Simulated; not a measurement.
The numbers below are computed, except where a source is named.
Species: Pu IV. Configuration: [Rn] 5f4.5 7p0.5 (fractional occupations, a model configuration). Level of theory: scalar-relativistic Kohn-Sham, r2SCAN, spin-unpolarised, spherical densities, finite nucleus; meta-GGA in the generalised Kohn-Sham scheme; Fermi nuclear charge, rms radius 5.8948 fm (a radial shooting solver on a logarithmic mesh with Libxc functionals). Some entries of the table are withheld. Estimate them.

orbital  occ.  eigenvalue (Ry)  <1/r> (bohr^-1)
1s          2        -8992.002            127.4
2s          2        -1699.867            30.08
2p          6        -1402.592            24.83
3s          2        -435.0208            11.08
3p          6              (1)            9.607
3d         10        -283.1323              (2)
4s          2        -114.5695            4.836
4p          6        -87.58440            4.239
4d         10        -61.03722              (3)
4f         14        -33.24815            3.482
5s          2        -27.47428            2.187
5p          6        -19.05837            1.887
5d         10        -10.27629            1.577
6s          2         -5.86159           0.9454
6p          6         -3.76735           0.7652
5f        4.5         -2.32090            1.047
7p        0.5         -1.25580           0.3121

Answer. 
(1) 3p eigenvalue (Ry): -352.6359
(2) 3d <1/r> (bohr^-1): 8.880
(3) 4d <1/r> (bohr^-1): 3.826

Timing: the run behind this took 0.18 s (wall time) on one thread (processor not recorded).
